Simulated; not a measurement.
Consider the ligand exchange at the Sn–O bond: `[F][SnH]([F])[O]C(F)(F)F` + HI → `[F][SnH]([F])[I]` + `OC(F)(F)F`.

Program: an electronic-structure code. Geometries: PBE0-D4/def2-TZVP. ΔE: electronic, gas phase. CBS: MP2 limit from def2 TZ/QZ plus the TZ coupled-cluster correction, frozen cores. Functionals use def2-TZVPP. def2 core potentials past Kr. For I, Sn outer-core shells are correlated without core-valence functions, which leaves a few kJ/mol of doubt a bond. One conformer a species, not always the lowest.

`[F][SnH]([F])[O]C(F)(F)F`:

```xyz
9

F     1.134   -2.063    0.651
Sn    0.485   -1.118   -0.851
F    -1.274   -1.755   -1.126
O     0.355    0.773   -0.348
C    -0.348    1.229    0.685
F    -1.287    2.085    0.288
F    -0.968    0.231    1.349
F     0.433    1.862    1.558
H     1.469   -1.244   -2.207
```

HI:

Z-matrix (Å, degrees):
```
I
H 1 1.610
```

`[F][SnH]([F])[I]`:

Z-matrix (Å, degrees):
```
Sn
F 1 1.902
I 1 2.630 2 107.8
F 1 1.902 2 103.0 3 113.9
H 1 1.692 2 109.2 3 -130.2
```

`OC(F)(F)F`:

```xyz
6

O    -0.367    0.809   -0.632
C     0.227   -0.194    0.028
F     0.522    0.135    1.293
F     1.347   -0.503   -0.598
F    -0.543   -1.289    0.090
H    -1.187    1.041   -0.181
```

CCSD(T)/CBS gives -19.8 kcal/mol.

Another level gave -19.3 kcal/mol. Which?
A. HF/def2-TZVPP
B. PBE0/def2-TZVPP
C. MP2/def2-TZVPP
D. ωB97X-V/def2-TZVPP

C. MP2/def2-TZVPP -19.3, ωB97X-V -18.3, PBE0 -22.1, HF/def2-TZVPP -20.3 kcal/mol.

Largest T1 diagnostic among the species: 0.014.

In def2-TZVPP, CCSD(T) changes the Hartree–Fock value by +3.1 kcal/mol (the triples alone add +0.3 kcal/mol) and MP2 changes it by +1.0 kcal/mol. From PBE to PBE0 (25 % exact exchange), in def2-TZVPP and without D4, ΔE moves by −0.8 kcal/mol.

CCSD(T)/CBS has its own doubt, a few kJ/mol and more with outer-core shells, so smaller differences from it don't rank the levels.

Wall times of runs on species here (2 to 9 atoms): PBE0-D4/def2-TZVPP single point (4 runs), 0.35 to 3.4 s each on 2 threads, plus one NVIDIA H100 GPU for one of the runs; wB97X-V/def2-TZVPP single point (4 runs), 0.9 to 6 s each on 2 threads, plus one NVIDIA H100 GPU for one of the runs; PBE0-D4/def2-TZVP relaxation (4 runs), 2 to 89 s each on 2 threads, plus one NVIDIA H100 GPU for one of the runs; PBE0-D4/def2-TZVP vibrational analysis (3 runs), 3.6 to 81 s each on 2 threads. The processor was AMD EPYC 7R13 (where recorded). Some hosts and some GPUs were shared, and the program was a development build.
